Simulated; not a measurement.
Reactions of C₅H₁₆GeOSi, SMILES `C[O][GeH2][CH2][Si](C)(C)C`.

Gas-phase electronic energies from the program, PBE0-D4/def2-TZVP geometries. CCSD(T)/CBS is the MP2 limit (def2-TZVPP, def2-QZVPP) plus CCSD(T) − MP2 in def2-TZVPP, frozen cores. This one scheme is used for every species, atoms too. Functionals use def2-TZVPP. B3LYP here is the variant with VWN-RPA as its local correlation; programs differ in this. Open shells (•) are unrestricted, without spin–orbit coupling. Spin–orbit coupling would lower the free atoms: a little for C, O, Si; clearly for Ge. For Ge, Se outer-core shells are correlated without core-valence functions, so the limit isn't a true one: a few kJ/mol of doubt a bond, and 10 to 20 or more in all where bonds break to atoms. Scalar relativity is left out up to krypton. One conformer a species, not always the lowest.

| reaction | PBE-D4 (eV) | B3LYP-D4 (eV) |
| --- | --- | --- |
| `C[O][GeH2][CH2][Si](C)(C)C` + HCl → `C[Si](C)(C)Cl` + `C[O][GeH2][CH3]` | -1.08 | -1.11 |
| `C[O][GeH2][CH2][Si](C)(C)C` + `C[Si](F)(F)C#N` → `C[O][GeH2][C]#N` + `C[Si](C)(C)C[Si](C)(F)F` | -0.03 | -0.03 |
| `C[O][GeH2][CH2][Si](C)(C)C` + CH₄ → `C[O][GeH2][CH3]` + `C[Si](C)(C)C` | 0.16 | 0.18 |
| `C[O][GeH2][CH2][Si](C)(C)C` + `Cl[Si](Cl)(Cl)[SeH]` → `C[Si](C)(C)[Se][Si](Cl)(Cl)Cl` + `C[O][GeH2][CH3]` | -0.86 | -0.86 |
| `C[O][GeH2][CH2][Si](C)(C)C` → 5 C• + Ge• + 16 H• + O• + Si• | 93.32 | 92.30 |
| `C[O][GeH2][CH2][Si](C)(C)C` + H₂O → `C[O][GeH2][OH]` + `C[Si](C)(C)C` | -0.30 | -0.36 |
| `C[O][GeH2][CH2][Si](C)(C)C` → `C[Si](C)(C)C` + `C[O][GeH]` | 0.89 | 0.82 |
| `C[O][GeH2][CH2][Si](C)(C)C` + `NN` → `C[Si](C)(C)NN` + `C[O][GeH2][CH3]` | -0.40 | -0.45 |

(1) Give the CCSD(T)/CBS values in the same order. (An estimate is asked.)

Largest T1 diagnostic: 0.016, for `C[O][GeH]`.

## Answers

(1) The calculation gave: -1.09, 0.01, 0.17, -0.84, 92.53, -0.27, 1.07, -0.41 eV.

Wall-clock times of runs on species here (2 to 24 atoms): PBE-D4/def2-TZVPP single point (16 runs), 0.25 to 81 s each on 2 to 8 threads, plus one NVIDIA H100 GPU for 4 of the runs; PBE0-D4/def2-TZVP vibrational analysis (11 runs), 0.8 s to 4.7 min each on 2 to 4 threads. They ran on various AMD EPYC, Arm Neoverse and Intel Xeon processors (where recorded). Some hosts and some GPUs were shared, so the times are rough. The program was a development build.
